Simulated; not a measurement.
## Molecular dynamics of C3H9BFOP

Input file:

```yaml
crystal:
  periodic: [false, false, false]
  atoms:
    - { symbol: C, position_ang: [0.10953, -1.739277, -0.472374] }
    - { symbol: C, position_ang: [-0.045827, -0.31039, 0.136322] }
    - { symbol: C, position_ang: [1.382799, 0.38977, 0.194874] }
    - { symbol: O, position_ang: [2.404528, -0.423467, 0.872067] }
    - { symbol: B, position_ang: [-1.072422, 0.629934, -0.668202] }
    - { symbol: F, position_ang: [-1.403108, 0.289731, -1.909494] }
    - { symbol: P, position_ang: [-1.604505, 2.314143, 0.057527] }
    - { symbol: H, position_ang: [-0.79841, -2.347525, -0.302072] }
    - { symbol: H, position_ang: [0.287521, -1.683301, -1.562934] }
    - { symbol: H, position_ang: [0.974435, -2.25324, -0.008797] }
    - { symbol: H, position_ang: [-0.378806, -0.412947, 1.193513] }
    - { symbol: H, position_ang: [1.768722, 0.537994, -0.840867] }
    - { symbol: H, position_ang: [1.265425, 1.403673, 0.662829] }
    - { symbol: H, position_ang: [1.995083, -0.490295, 1.824709] }
    - { symbol: H, position_ang: [-1.979371, 1.784812, 1.316545] }
    - { symbol: H, position_ang: [-2.928393, 2.287884, -0.449346] }
basis:
  gaussian: { orbitals: STO-3G }
hamiltonian:
  xc: pbe
  dispersion: d4
md:
  timestep: 0.5
  n_steps: 266
  ensemble: nvt_langevin
  temperature: 1000.0
  initial_velocities: maxwell_boltzmann
  seed: 107601
  friction: 0.05
  temperature_schedule:
    - { n_steps: 66, end_temperature: 1000.0 }
    - { n_steps: 200, end_temperature: 250.0 }
scf:
  lower_state_search: "off"
```

Launched with:

```bash
$ dft run input.yaml --threads 1 --pin off --max-ram 2048MiB --backend cpu --events-out ev --progress --plain --runs-dir out
```

It starts from a relaxed structure.

Output, in part (step lines, the closing report, with atoms numbered from 0):

```
md step     0: t =     0.00 fs  T =   937.5 K (target 1000.0 K)  F+E_penalty+E_count = -17753.72786425 eV  E_kin = 1.938900 eV  (15 SCF iters)
[... lines left out ...]
Total energy: -17753.09160765 eV, -652.4140831035 hartree
Atom 0 at     0.119821    -1.957648    -0.605493 Å, force     0.459578    -0.785052    -0.377333 eV/Å
Atom 1 at    -0.207220    -0.517338    -0.090808 Å, force     0.754298     1.072546    -2.435558 eV/Å
Atom 2 at     1.156490     0.287826    -0.155701 Å, force     1.436857    -1.015346     0.058938 eV/Å
Atom 3 at     2.330645    -0.538294     0.290962 Å, force    -0.808873     0.070885     1.229535 eV/Å
Atom 4 at    -1.171799     0.487586    -0.980869 Å, force     0.658840    -1.228432     1.369740 eV/Å
Atom 5 at    -1.413977     0.344604    -2.249073 Å, force     0.038546    -1.187667    -1.761398 eV/Å
Atom 6 at    -1.647137     2.124864    -0.289449 Å, force    -0.682065     1.299725     1.681430 eV/Å
Atom 7 at    -0.298578    -2.643837     0.149625 Å, force    -0.001581    -0.511017    -0.204147 eV/Å
Atom 8 at    -0.356334    -2.176548    -1.598182 Å, force     0.242128     0.125254     0.528081 eV/Å
Atom 9 at     1.264131    -2.179148    -0.692646 Å, force    -1.859423     0.814046     0.329492 eV/Å
Atom 10 at    -0.462211    -0.496413     0.964231 Å, force    -0.505834    -0.304448     0.832418 eV/Å
Atom 11 at     1.473411     0.596467    -1.176774 Å, force    -0.323830    -0.150093    -0.260049 eV/Å
Atom 12 at     1.034342     1.209210     0.413878 Å, force     0.051169     0.955225     0.798444 eV/Å
Atom 13 at     2.019356    -0.842157     1.278363 Å, force     0.312740     0.555079    -1.384096 eV/Å
Atom 14 at    -2.163983     1.594684     0.924761 Å, force     0.363763     0.192729     0.076925 eV/Å
Atom 15 at    -2.954276     2.157864    -0.808013 Å, force    -0.136314     0.096565    -0.482422 eV/Å
Dipole moment:    -0.272592    -0.006739     0.120021 e Å
```

The steps, from the saved trajectory:

```
time (fs)  T (K)  potential energy less start (eV)
        0    938                             0.000
        4    483                             0.619
        8    505                             0.844
       12    627                             0.825
       16    606                             1.278
       20    667                             1.230
       24    666                             1.411
       28    843                             1.625
       32    977                             1.103
       36    950                             1.066
       40    754                             1.891
       44   1200                             1.710
       48    713                             2.225
       52    757                             1.973
       56    865                             1.234
       60    726                             1.428
       64    965                             1.365
       68    779                             1.522
       72    706                             1.356
       76    659                             1.302
       80    920                             1.326
       84    930                             1.419
       88    753                             1.968
       92    864                             1.558
       96    694                             1.435
      100    600                             1.545
      104    661                             1.113
      108    584                             1.132
      112    376                             1.099
      116    525                             0.914
      120    466                             0.903
      124    484                             0.865
      128    476                             0.756
      132    425                             0.617
```

All steps were run. The schedule's set-point averaged 499 K over the second half and the system 644 K, so it lags behind the ramp. A run of 0.13 ps of so small a system gives no equilibrium averages. Limits of this set-up: minimal basis.

The same pairs are bonded in the first frame and the last. Pairs count as bonded within 1.25 times the sum of covalent radii (0.12 Å more for H–H).

Last frame:

```xyz
16
Properties=species:S:1:pos:R:3
C 0.120 -1.958 -0.606
C -0.207 -0.517 -0.091
C 1.157 0.288 -0.156
O 2.331 -0.538 0.291
B -1.172 0.488 -0.981
F -1.414 0.345 -2.249
P -1.647 2.125 -0.289
H -0.299 -2.644 0.150
H -0.356 -2.176 -1.598
H 1.264 -2.179 -0.693
H -0.462 -0.496 0.964
H 1.473 0.597 -1.177
H 1.034 1.209 0.414
H 2.019 -0.842 1.278
H -2.164 1.595 0.925
H -2.954 2.158 -0.808
```

Time of the run: 7.5 min on 1 thread of Intel(R) Xeon(R) 6975P-C (Granite Rapids) (shared host), peak memory 0.11 GiB.
